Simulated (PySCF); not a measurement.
Compound: [W(SH)(CO)5]-, C₅HO₅SW (charge -1 and singlet state).
Structure used (PBE0-D3(BJ)/def2-SVP), in Å, numbered top down from 1:
```xyz
13
C5HO5SW angstrom
W      0.079    0.060   -0.085
S      0.045    0.031    2.541
H     -1.002   -0.808    2.708
C      0.121    0.084   -2.069
O      0.145    0.094   -3.233
C      2.132    0.067    0.010
O      3.282    0.069    0.062
C     -1.974    0.058   -0.038
O     -3.125    0.055    0.006
C      0.081    2.113    0.009
O      0.078    3.263    0.063
C      0.082   -1.994   -0.007
O      0.086   -3.144    0.056
```

The closed-shell ground state was solved at several levels (PySCF, density fitting, gas phase). Atoms past krypton carry effective core potentials; spin–orbit coupling is left out. The geometry's basis has no diffuse functions, a weakness for an anion. No diffuse functions stand in pcSseg-1 (def2-TZVP on W), which bears on an anion's orbital energies.

```
                         level  basis functions  HOMO (eV)  LUMO (eV)  gap (eV)
                PBE0/def2-SVPD              285      -1.84       1.85      3.69
PBE0/pcSseg-1 (def2-TZVP on W)              239      -1.62       2.08      3.70
```

(1) Estimate the row for B3LYP/pcSseg-1 (def2-TZVP on W), a basis of 239 functions; the other rows only guide the guess.

## Answers

(1) HOMO -1.41 eV, LUMO 1.92 eV, gap 3.33 eV.

Wall times with 13 atoms in the input: B3LYP/pcSseg-1 W:def2-TZVP NMR shielding, 1.7 min; PBE0/pcSseg-1 W:def2-TZVP NMR shielding, 2.8 min; TDDFT PBE0/def2-SVPD, 3.3 min. They ran on one thread of Intel Xeon at 2.7 GHz. This isn't a like-for-like benchmark. The hosts were shared, so the times are rough.
